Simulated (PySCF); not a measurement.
How methods differ on the ionisation energy of Ds⁷³⁺

Ds⁷³⁺ [Kr] 4d1 [4d3/2^1, M_J = 3/2] → Ds⁷⁴⁺ [Kr], as a difference of total energies. Calculation: PySCF 2.14, in an even-tempered Gaussian basis (15 s from 16 bohr⁻², ratio 2.8; 14 p from 20 bohr⁻², ratio 2.8; 9 d from 20 bohr⁻², ratio 2.8; 3 f from 72 bohr⁻², ratio 3); the two-component X2C-1e Hamiltonian. Correlated levels: [Ar] 3d10 frozen; the 86 highest virtual spinors dropped. "Screened" scales the spin-orbit matrix elements by Boettger's factors to mimic the two-electron term; Breit and QED terms are absent.

```json
{"method": "GHF (spin-free)", "ionisation energy (eV)": "5505.1"}
{"method": "GMP2 (spin-free)", "ionisation energy (eV)": "5504.8"}
{"method": "GHF (screened spin-orbit)", "ionisation energy (eV)": "5593.2"}
{"method": "GMP2 (screened spin-orbit)", "ionisation energy (eV)": "5593.2"}
```

Breit and QED terms and the two-electron picture change are absent.

The spin-free rows lack the spin-orbit shift.

For comparison: 5600 ± 90 eV (theoretical estimate listed by NIST; NIST Atomic Spectra Database, ionization energies).
